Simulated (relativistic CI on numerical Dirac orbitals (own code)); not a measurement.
Forbidden lines of At38+

Calculated at this level of theory: Dirac-Coulomb-Breit CI, orbitals from a KLI potential per configuration, a model potential for QED, unscaled Slater integrals (own radial code, finite nucleus).

Configuration list (outside the closed core [Ar] 3d10): 4s2.4p6.4d10.4f, 4s2.4p6.4d9.4f2, 4s2.4p6.4d10.5s, 4s2.4p5.4d10.4f2, 4s2.4p6.4d10.5p, 4s.4p6.4d10.4f2, 4s2.4p4.4d10.4f3, 4s2.4p6.4d10.5d, 4s2.4p6.4d9.4f.5s, 4s2.4p6.4d8.4f2.5s, 4s2.4p6.4d10.5f, 4s2.4p6.4d9.5s2, 4s2.4p6.4d9.4f.5p, 4p6.4d10.4f3, 4s2.4p6.4d9.5s.5p, 4s2.4p6.4d10.5g. Levels of other configurations are missing.

```tsv
λ vac (Å)	Lower	Upper	Type	A (s⁻¹)	log gf
44.535	4s2.4p6.4d10.4f 2F°_5/2 [1]	4s2.4p6.4d9.4f2 2P_1/2 [49]	M2	2.06e+04	-7.91
46.441	4s2.4p6.4d10.4f 2F°_5/2 [1]	4s2.4p6.4d9.4f2 4D_1/2 [29]	M2	1.17e+05	-7.12
46.892	4s2.4p6.4d10.4f 2F°_7/2 [2]	4s2.4p6.4d9.4f2 2H_11/2 [40]	M2	6.05e+04	-6.62
47.587	4s2.4p6.4d10.4f 2F°_7/2 [2]	4s2.4p6.4d9.4f2 4H_11/2 [32]	M2	9.92e+03	-7.39
47.651	4s2.4p6.4d10.4f 2F°_5/2 [1]	4s2.4p6.4d9.4f2 4P_1/2 [15]	M2	1.91e+04	-7.89
49.081	4s2.4p6.4d10.4f 2F°_7/2 [2]	4s2.4p6.4d9.4f2 4H_11/2 [18]	M2	3.24e+03	-7.85
831.37	4s2.4p6.4d9.4f2 4H_9/2 [7]	4s2.4p6.4d9.4f2 4H_11/2 [32]	M1	1.49e+03	-5.73
843.70	4s2.4p6.4d9.4f2 4F_9/2 [13]	4s2.4p6.4d9.4f2 2H_11/2 [40]	M1	4.09e+03	-5.28
997.06	4s2.4p6.4d9.4f2 2K_13/2 [6]	4s2.4p6.4d9.4f2 2H_11/2 [25]	M1	2.58e+03	-5.34
1013.8	4s2.4p6.4d9.4f2 2K_13/2 [6]	4s2.4p6.4d9.4f2 4I_13/2 [24]	M1	3.42e+03	-5.13
1051.2	4s2.4p6.4d9.4f2 4H_11/2 [18]	4s2.4p6.4d9.4f2 2H_11/2 [40]	M1	2.85e+03	-5.25
1153.2	4s2.4p6.4d9.4f2 4K_15/2 [16]	4s2.4p6.4d9.4f2 2L_17/2 [33]	M1	5.26e+03	-4.72
1240.4	4s2.4p6.4d9.4f2 4H_11/2 [18]	4s2.4p6.4d9.4f2 2I_13/2 [37]	M1	2.99e+03	-5.01
1325.5	4s2.4p6.4d10.4f 2F°_5/2 [1]	4s2.4p6.4d10.4f 2F°_7/2 [2]	M1	4.94e+03	-4.98
1332.7	4s2.4p6.4d9.4f2 4I_11/2 [9]	4s2.4p6.4d9.4f2 2H_11/2 [25]	M1	3.49e+03	-4.95
1362.8	4s2.4p6.4d9.4f2 4I_11/2 [9]	4s2.4p6.4d9.4f2 4I_13/2 [24]	M1	4.87e+03	-4.72
1422.7	4s2.4p6.4d9.4f2 4H_13/2 [20]	4s2.4p6.4d9.4f2 2I_13/2 [37]	M1	2.07e+03	-5.05
1611.3	4s2.4p6.4d9.4f2 4H_9/2 [19]	4s2.4p6.4d9.4f2 4H_11/2 [32]	M1	4.77e+03	-4.65
1775.3	4s2.4p6.4d9.4f2 4H_9/2 [7]	4s2.4p6.4d9.4f2 4H_11/2 [18]	M1	3.04e+03	-4.76
1870.9	4s2.4p6.4d9.4f2 2K_13/2 [6]	4s2.4p6.4d9.4f2 4K_15/2 [16]	M1	3.73e+03	-4.50
```

Terms are leading LS components. Brackets give the number of a level in order of energy, since labels repeat. The list gives strong lines, with weight on those to low levels, among the lowest 200 of 1911 levels, so that lines to higher ones, which can be the strongest, are missing. Levels whose partners in the same complex of configurations lie outside the list can be far off, and so can their lines. Rates are taken at the computed energies, electric ones in the length gauge.

At this charge energies of transitions that change n are usually good to better than 1 %, and those within a shell (Δn = 0) to a few per cent.

LS names give the leading component of a level, which can be under half, so a name can repeat, a term be missing and a line seem to break the LS rules.

Cost: the calculation behind this needed 2.6 s of wall time on one thread (processor not recorded).
